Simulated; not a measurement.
System: SnO, charge 0, triplet. This triplet is an excited state, 2.6 eV above the singlet at CCSD(T)/def2-QZVPP. SnO (SMILES [Sn]=[O], triplet).
B3LYP-D3(BJ)/def2-TZVP minimum from the program:
```
Sn
O 1 2.0630
```
Charge 0, spin multiplicity 3.

Total energies in def2-TZVPP, 10 correlated electrons, 10 frozen orbitals. Radicals and triplets start from unrestricted determinants; spin-orbit coupling is neglected. Cores are frozen in correlated methods (noble-gas shells, and filled d and f shells in the p block). Past Kr the def2 sets carry scalar-relativistic core potentials. Spin-orbit terms, left out, reach several kcal/mol for Br and I, and more for heavier atoms. The UHF reference of OSn ([O]=[Sn], triplet) is spin-contaminated (<S^2> up to 0.04 over the pure value in the sets run). The triplet was set, and its reference is the lowest solution found. It lifts one electron from a π orbital to the π* orbital in the same plane, which breaks the axial symmetry: this single determinant mixes ³Σ⁺ and ³Δ, each of which needs at least two determinants. The differences between the coupled-cluster levels therefore include this multireference character.

```json
[
 {"method": "HF", "program": "unnamed code", "energy (Eh)": "-288.20175", "minus CCSDT(Q) (mEh)": "281.94"},
 {"method": "MP2", "program": "unnamed code", "energy (Eh)": "-288.44786", "minus CCSDT(Q) (mEh)": "35.83"},
 {"method": "CCSD", "program": "unnamed code", "energy (Eh)": "-288.46891", "minus CCSDT(Q) (mEh)": "14.78"},
 {"method": "CCSD(T)", "program": "unnamed code", "energy (Eh)": "-288.47893", "minus CCSDT(Q) (mEh)": "4.75"},
 {"method": "CCSDT(Q)", "program": "unnamed code", "energy (Eh)": "-288.48369", "minus CCSDT(Q) (mEh)": "0.00"}
]
```

Rough core times of the program's runs on a shared machine: CCSD(T) 70 s, CCSDT(Q) 10 min.
